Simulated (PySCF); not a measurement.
# From a computed spectrum to the compound

A species of 13 atoms with charge 0 has these harmonic modes (PBE, small Gaussian bases with core potentials, PySCF 2.14.0):

```csv
cm⁻¹,km/mol,symmetry
44,0.5,a
51,0.1,e
51,0.1,e
88,2.3,a
102,0.3,e
102,0.3,e
310,0.3,a
313,10.3,e
313,10.3,e
378,9.5,a
380,64.7,e
380,64.7,e
421,34.4,a
436,57.8,e
436,57.8,e
1069,0.0,e
1069,0.0,e
1072,0.0,a
1348,2.1,a
1352,2.7,e
1352,2.7,e
1361,0.5,e
1361,0.5,e
1362,4.8,a
2914,16.2,e
2914,16.2,e
2917,0.9,a
3006,6.4,e
3006,6.4,e
3008,54.0,a
3018,1.1,a
3021,18.2,e
3021,18.2,e
```

Question: Which species is it, and in which structure?

Answer: Pr(CH3)3 (singlet in the valence; each metal's 4f electrons, 2 of them, lie in its core potential, out of spins and levels):
```xyz
13

Pr    0.0000    0.0000   -0.2575
C     2.2298    0.0018    0.7672
H     3.0554    0.2546    0.0597
H     2.2811    0.7494    1.5927
H     2.4807   -0.9884    1.2137
C    -1.1164    1.9302    0.7672
H    -1.7482    2.5188    0.0597
H    -1.7895    1.6008    1.5927
H    -0.3843    2.6425    1.2137
C    -1.1134   -1.9319    0.7672
H    -1.3072   -2.7734    0.0597
H    -0.4915   -2.3502    1.5927
H    -2.0963   -1.6541    1.2137
```
Ideal gas at 298.15 K and 1 bar: S = 435.6 J/(mol K), Cp = 146.9 J/(mol K), H − H(0 K) = 30.7 kJ/mol (rigid rotor, harmonic modes, spin degeneracy alone, that of the 4f electrons in the core included; the modes under 60 cm⁻¹ make these uncertain). An lcecp potential fixes the number of 4f electrons, so in runs with it no electron can move into or out of that shell.
 This is one of several that fit.

Cost: the PySCF run behind this (13 atoms in its input) took 5.6 min on 2 threads of Intel Xeon Platinum 8259CL (Skylake/Cascade Lake). The host was shared, so the time is rough.
